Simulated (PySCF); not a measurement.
H$_{2}$Cl$_{2}$Si, charge +2, triplet, geometry from GFN2-xTB of the parent state (a state made from the parent by changing its charge; the spin is typed, not shown lowest); M062X/3-21G (PySCF).

Here is a job for PySCF.
```python
from pyscf import gto, scf, dft

mol = gto.Mole()
mol.atom = '''
    Si   -0.00498940   -0.22294650   -0.21586766
    Cl    2.17084122   -0.04892192    0.18430714
    Cl   -2.17086610    0.18561930    0.04242559
    H     0.01953520    0.85956253    0.82312830
    H     0.05073932   -0.06216708   -1.65543747
'''
mol.basis = '3-21g'
mol.charge = 2
mol.spin = 2
mol.verbose = 4
mol.build()

mf = dft.UKS(mol)
mf.xc = 'm062x'
mf.kernel()
```

It wrote (shortened):

```
PySCF version 2.14.0

[INPUT] verbose = 4
[INPUT] num. atoms = 5
[INPUT] num. electrons = 48
[INPUT] charge = 2
[INPUT] spin (= nelec alpha-beta = 2S) = 2
[INPUT] symmetry False subgroup None
[INPUT] Mole.unit = angstrom
[INPUT] Symbol           X                Y                Z      unit          X                Y                Z       unit  Magmom
[INPUT]  1 Si    -0.004989400000  -0.222946500000  -0.215867660000 AA   -0.009428599526  -0.421307825430  -0.407930756551 Bohr   0.0
[INPUT]  2 Cl     2.170841220000  -0.048921920000   0.184307140000 AA    4.102295365717  -0.092449030288   0.348290017402 Bohr   0.0
[INPUT]  3 Cl    -2.170866100000   0.185619300000   0.042425590000 AA   -4.102342382103   0.350769640433   0.080172745773 Bohr   0.0
[INPUT]  4 H      0.019535200000   0.859562530000   0.823128300000 AA    0.036916177789   1.624337768638   1.555487052379 Bohr   0.0
[INPUT]  5 H      0.050739320000  -0.062167080000  -1.655437470000 AA    0.095883418547  -0.117478755164  -3.128323434643 Bohr   0.0

nuclear repulsion = 172.748919730048
number of shells = 25
number of NR pGTOs = 87
number of NR cGTOs = 43
basis = 3-21g
ecp = {}

******** <class 'pyscf.dft.uks.UKS'> ********
method = UKS
initial guess = minao
damping factor = 0
level_shift factor = 0
DIIS = <class 'pyscf.scf.diis.CDIIS'>
diis_start_cycle = 1
diis_space = 8
diis_damp = 0
SCF conv_tol = 1e-09
SCF conv_tol_grad = None
SCF max_cycles = 50
direct_scf = True
direct_scf_tol = 1e-13
number electrons alpha = 25  beta = 23
XC library pyscf.dft.libxc version 7.1.2
    S. Lehtola, C. Steigemann, M. J. T. Oliveira, and M. A. L. Marques,  SoftwareX 7, 1–5 (2018)
XC functionals = m062x
    Y. Zhao and D. G. Truhlar,  Theor. Chem. Acc. 120, 215 (2008)
    Y. Zhao and D. G. Truhlar,  Theor. Chem. Acc. 120, 215 (2008)
radial grids:
    Treutler-Ahlrichs [JCP 102, 346 (1995); DOI:10.1063/1.469408] (M4) radial grids

becke partition: Becke, JCP 88, 2547 (1988); DOI:10.1063/1.454033
pruning grids: <function nwchem_prune>
grids dens level: 3
symmetrized grids: False
atomic radii adjust function: <function treutler_atomic_radii_adjust>
small_rho_cutoff = 0
Set gradient conv threshold to 3.16228e-05
tot grids = 76560
init E= -1204.29485245266

cycle= 1 E= -1203.77719306069  delta_E= 0.518  |g|= 0.385  |ddm|= 1.47
cycle= 2 E= -1203.75050416529  delta_E= 0.0267  |g|= 0.507  |ddm|= 1.24
cycle= 3 E= -1203.95041582207  delta_E= -0.2  |g|= 0.0589  |ddm|= 0.678
cycle= 4 E= -1203.95340445653  delta_E= -0.00299  |g|= 0.0186  |ddm|= 0.103
cycle= 5 E= -1203.95415538312  delta_E= -0.000751  |g|= 0.00657  |ddm|= 0.0504
cycle= 6 E= -1203.95432286526  delta_E= -0.000167  |g|= 0.00708  |ddm|= 0.0298
cycle= 7 E= -1203.95436502348  delta_E= -4.22e-05  |g|= 0.00511  |ddm|= 0.0152
cycle= 8 E= -1203.95441450204  delta_E= -4.95e-05  |g|= 0.000862  |ddm|= 0.0168
cycle= 9 E= -1203.95442006906  delta_E= -5.57e-06  |g|= 0.000351  |ddm|= 0.00662
cycle= 10 E= -1203.95442107653  delta_E= -1.01e-06  |g|= 0.000224  |ddm|= 0.00296
cycle= 11 E= -1203.95442143493  delta_E= -3.58e-07  |g|= 0.00029  |ddm|= 0.0015
cycle= 12 E= -1203.95442145121  delta_E= -1.63e-08  |g|= 0.000295  |ddm|= 6.87e-05
cycle= 13 E= -1203.95442114824  delta_E= 3.03e-07  |g|= 0.000172  |ddm|= 0.00169
cycle= 14 E= -1203.95442103287  delta_E= 1.15e-07  |g|= 4.71e-05  |ddm|= 0.00201
cycle= 15 E= -1203.95442105189  delta_E= -1.9e-08  |g|= 4.77e-05  |ddm|= 0.000376
cycle= 16 E= -1203.95442103254  delta_E= 1.93e-08  |g|= 4.58e-05  |ddm|= 0.000309
cycle= 17 E= -1203.95442101326  delta_E= 1.93e-08  |g|= 5.15e-05  |ddm|= 0.000659
cycle= 18 E= -1203.95442100711  delta_E= 6.15e-09  |g|= 2.6e-05  |ddm|= 0.000641
cycle= 19 E= -1203.95442100882  delta_E= -1.71e-09  |g|= 6.63e-06  |ddm|= 0.000313
cycle= 20 E= -1203.95442100916  delta_E= -3.34e-10  |g|= 3.55e-06  |ddm|= 9.79e-05
Extra cycle  E= -1203.95442100916  delta_E= 1.82e-12  |g|= 7.72e-06  |ddm|= 1.69e-05
converged SCF energy = -1203.95442100916  <S^2> = 2.0291629  2S+1 = 3.0193794
```
